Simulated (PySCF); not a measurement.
**Computed structure and properties of [Tb(CO)]3+**

System: [Tb(CO)]3+ (singlet in the valence; each metal's 4f electrons, 8 of them, lie in its core potential, out of spins and levels); start: template (C∞v). Method: PySCF 2.14.0, RKS PBE0, Tb lcecp-1-SVP with ECP54, C def2-SVP, O def2-SVP; non-relativistic Hamiltonian with scalar-relativistic core potentials where named; density fitting; no spin-orbit coupling.

Input of the relaxation:

```python
mol = gto.M(atom='''
Tb     0.00000     0.00000    -0.45390
C      0.00000     0.00000     1.91970
O      0.00000     0.00000     3.06970''',
    basis={'Tb': 'lcecp-1-SVP', 'C': 'def2-SVP', 'O': 'def2-SVP'},
    ecp={'Tb': 'lcecp-1-SVP'},
    charge=3, spin=0)
mf = dft.RKS(mol, xc='PBE0')
mf.grids.atom_grid = (50, 194)  # f atoms: unpruned, at least (60, 302)
mf = mf.density_fit()  # fitting sets: Tb AutoAux, C def2-universal-JKFIT, O def2-universal-JKFIT
mf.conv_tol = 1e-08; mf.max_cycle = 55
mf.kernel(dm0)  # dm0: converged density of the start geometry
# quasi-Newton relaxation in Cartesian coordinates to a largest gradient under 0.00045 Eh/bohr, steps kept in the point group
```

Run from Python with OMP_NUM_THREADS=2; the lines above give its settings. Where DIIS fails, smearing, a level shift and second-order steps follow.
It took 8.5 s on 2 threads of Arm Neoverse V1, with other jobs on the host, from the converged density of the start.

Course of the relaxation:

| step | energy above end (eV) | largest force component within the symmetry (eV/Å) |
| --- | --- | --- |
| 0 | 0.2587 | 6.688 |
| 1 | 0.1159 | 2.651 |
| 2 | 0.0694 | 1.505 |
| 3 | 0.0306 | 0.801 |
| 4 | 0.0038 | 0.226 |
| 5 | 0.0001 | 0.034 |
| 6 | 0.0000 | 0.002 |

Relaxed geometry (C∞v):

```xyz
3

Tb    0.0000    0.0000   -0.5740
C     0.0000    0.0000    1.9992
O     0.0000    0.0000    3.1103
```

| contact | Å |
| --- | --- |
| Tb1–C2 (CO) | 2.573 |

On the finer grid (75, 302):

| Property | Result |
| --- | --- |
| HOMO | -28.87 eV |
| LUMO | -21.42 eV |
| Dipole about the centre of mass | 1.83 D |
| Set of Mulliken populations of Tb1 outside the core potential | s 2.08, p 6.04, d 0.22, f 0.01 |
| D3(BJ) dispersion energy (not in the energies) | -0.060 eV |

```tsv
atom	Mulliken (e)	Löwdin (e)	spin (e)
Tb1	2.65	2.47	0.00
C2	0.06	0.14	0.00
O3	0.30	0.39	0.00
```

The 4f levels lie in the core potential and are missing. Their spin isn't counted.

On the grid (50, 194), as all that follows. Harmonic modes: a minimum; lowest 264 cm⁻¹ (negative: unstable), highest 2414 cm⁻¹, zero-point energy 0.199 eV.

Taking off one CO (charge 0, singlet; the rest: singlet) in vacuum, both parts rigid, costs 2.90 eV; the small basis without counterpoise inflates it. Parting with an electron moved from the ligand to the metal can be far cheaper, even downhill.

Rigid scan of CO along the line from its metal:

distance to C2 (Å), energy (eV) and a bar:
```
     2.27      0.409 ##############################
     2.37      0.160 ############
     2.47      0.035 ###
     2.57      0.000 
     2.67      0.027 ##
     2.77      0.097 #######
     2.97      0.312 #######################
```

One start shape was tried, so this needn't be the lowest isomer.

An lcecp potential fixes the number of 4f electrons, so in runs with it no electron can move into or out of that shell.
